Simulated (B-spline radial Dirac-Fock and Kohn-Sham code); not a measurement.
Level of theory: Dirac-Fock ΔSCF + Breit + QED; a radial atomic solver. No correlation.

**Question.** Identify the element and charge state from the binding energies below (tabulated ground configuration; the least bound level is included).

| level | binding energy (eV) |
| --- | --- |
| K | 146770.3 |
| L1 | 32321.5 |
| M1 | 11679.5 |
| M3 | 9829.5 |
| M4 | 9239.8 |
| M5 | 8960.7 |
| N1 | 5763.5 |

**Answer.** Fm⁷⁰⁺: Z = 100 with 30 electrons, [Ar] 3d10 4s2. The hydrogen-like estimate √(E/Ry) = 103.9 for the K level lies 3.9 above Z (screening lowers it, relativity raises it); the outermost level, at 5763.5 eV, points to the charge.

**Question.** Identify the element and charge state from the binding energies below (tabulated ground configuration; the least bound level is included).

```
level  binding energy (eV)
   1s             122577.3
   2s              26265.7
2p1/2              25449.7
3p3/2               8029.4
3d5/2               7295.0
   4s               4583.3
   4p               4216.6
```

**Answer.** Np⁶²⁺: Z = 93 with 31 electrons, [Ar] 3d10 4s2 4p1. The hydrogen-like estimate √(E/Ry) = 94.9 for the K level lies 1.9 above Z (screening lowers it, relativity raises it); the outermost level, at 4216.6 eV, points to the charge.

Values without a named source are computed, but for edge energies of neutral atoms, which are taken from tables.
